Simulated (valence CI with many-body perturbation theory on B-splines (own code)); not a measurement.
**Hyperfine factors and g values of Lv76+**

Calculated by configuration interaction combined with many-body perturbation theory (CI+MBPT): four valence electrons over a frozen Dirac-Fock core [Kr], a basis of 7 s, 7 p, 8 d, 6 f, 4 g, 1 h functions for each j, with the one-electron correlation potential Σ1, the two-electron term Σ2, the three-electron term Σ3, Breit, model QED; selected CI, second order for the rest, scaled by the run's own slope (own B-spline code, finite nucleus).

No measured spectrum was set against this ion. As an estimate, large intervals hold to a few tenths of a per cent, small ones and those within an open d or f shell to about a per cent. Excitations out of the core, of the other parity, are not computed and may begin above about 268 eV (a cautious bound); beyond it only levels of the ground parity were kept, without lifetimes. The start configuration was taken from a lighter ion of the sequence.

A/g_I is the dipole constant over the nuclear g factor μ/I (μ in nuclear magnetons, uniformly magnetised nucleus), B/Q the quadrupole constant per barn. Both hold the static response of the core; the bare values leave it out. Large factors of s and p1/2 electrons are usually good to 5 to 10 %; those of open d and f shells near neutrality can be off by tens of per cent, and small factors of p3/2, d and f electrons come from cancelling terms and can be off by a factor of two or in sign, in half-filled shells by more. B is blank for J = 1/2, where it vanishes, and for nearly pure S terms. Energies count from the lowest level. Levels with J = 0 are left out.

Levels are named by their leading jj configuration (3d3/2^4 stands for four electrons in 3d with j = 3/2), which in mixed levels can hold well under half, so a name can repeat and another be missing. Letters in brackets count levels of one name in rising energy.

```tsv
Level	E (Ry)	g	A/g_I (MHz)	A/g_I bare	B/Q (MHz/b)	B/Q bare
(4d3/2^3 4d5/2) J=1	13.380	1.488	-31600	-24500	25700	24100
(4d3/2^3 4d5/2) J=4	14.045	1.040	102000	105000	-15900	-18400
(4d3/2^3 4d5/2) J=2	14.281	1.157	67100	71300	145000	140000
(4d3/2^3 4d5/2) J=3	14.426	1.076	91700	95300	110000	105000
(4d3/2^2 4d5/2^2) J=2 [a]	27.183	1.362	2080	7680	55600	53500
(4d3/2^2 4d5/2^2) J=4 [a]	27.426	1.120	78500	82400	-64600	-64100
(4d3/2^2 4d5/2^2) J=3 [a]	27.521	1.194	55300	59800	21700	20500
(4d3/2^2 4d5/2^2) J=5	27.703	1.078	89500	92900	86400	82100
(4d3/2^2 4d5/2^2) J=6	27.885	1.055	97100	100000	113000	107000
(4d3/2^2 4d5/2^2) J=1	28.032	1.002	116000	119000	24700	23400
(4d3/2^2 4d5/2^2) J=3 [b]	28.111	1.022	109000	112000	13300	12700
(4d3/2^2 4d5/2^2) J=4 [b]	28.216	1.028	104000	107000	-8090	-6560
(4d3/2^2 4d5/2^2) J=2 [b]	28.305	1.055	97000	100000	69400	66700
(4d3/2^2 4d5/2^2) J=2 [c]	28.979	0.939	134000	136000	-22300	-22100
(4d3/2^2 4d5/2^2) J=4 [c]	29.249	1.159	66600	70900	170000	163000
(4d3/2^2 4d5/2^2) J=2 [d]	30.013	1.062	96500	100000	-94900	-90600
```

The calculation behind this took 36 s (wall time) on one thread of Intel Xeon at 2.3 GHz. The host was shared with other jobs, which can slow a run.
